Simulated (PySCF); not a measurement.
Species: C2H10Si4.
Cartesian coordinates in Å at the PBE0-D3(BJ)/def2-SVP level; atoms count from 1:
```xyz
16
C2H10Si4 angstrom
C      2.6335    0.6132   -1.4207
C      2.2166    0.5408   -0.2791
Si     1.4957    0.3578    1.3990
Si    -0.0420   -1.4120    1.2733
Si    -1.2482   -1.0860   -0.7103
Si    -1.9794    1.1413   -0.7658
H      3.0111    0.6858   -2.4253
H      2.5850    0.1217    2.3927
H      0.7768    1.6187    1.7560
H     -0.9622   -1.3655    2.4543
H      0.6737   -2.7265    1.2743
H     -2.4175   -2.0187   -0.7855
H     -0.3493   -1.3535   -1.8760
H     -2.7965    1.4290    0.4541
H     -0.7936    2.0516   -0.7734
H     -2.8108    1.4122   -1.9788
```

Computed, not measured: TDDFT PBE0/def2-SVPD, vertical, gas phase, core orbitals frozen in the response (PySCF).

Transition dipole moments from the ground state, in atomic units and in the frame of the coordinates above (overall signs are arbitrary), for the states with f of 0.002 or more among the lowest 8:

| state | E (eV) | μx | μy | μz |
| --- | --- | --- | --- | --- |
| S1 | 5.744 | -0.156 | 0.011 | -0.039 |
| S2 | 6.016 | 0.308 | 0.207 | -0.166 |
| S4 | 6.345 | -0.243 | 0.141 | -0.225 |
| S5 | 6.410 | -0.192 | -0.169 | -0.197 |
| S6 | 6.489 | 0.640 | 0.297 | 0.349 |
| S7 | 6.539 | 0.024 | 0.212 | -0.092 |
| S8 | 6.744 | 0.090 | -0.056 | 0.040 |

Q: Work out the oscillator strengths.

A: f = (2/3) ΔE |μ|² with ΔE in hartree (27.2114 eV).

```csv
state,|μ|² (au),|μ| (D),f
S1,0.026,0.41,0.004
S2,0.165,1.03,0.024
S4,0.130,0.91,0.020
S5,0.104,0.82,0.016
S6,0.619,2.00,0.098
S7,0.054,0.59,0.009
S8,0.013,0.29,0.002
```

Q: Which bond between heavy atoms lies closest to the direction of the S6 transition dipole?

A: Si3–Si4, at 33° from it; next Si4–Si5 at 42°.

Q: What angle do the transition dipoles of S4 and S5 make?

A: |cos θ| = |μa·μb| / (|μa| |μb|) = 0.58, so θ ≈ 55° (taken between 0 and 90°, since the signs are arbitrary).

All these states lie below the vertical ionisation energy of 9.33 eV (ΔSCF).

Time: 4.4 min wall. Hardware: one thread, Arm Neoverse V1 (shared host).

One conformer stands for the species.
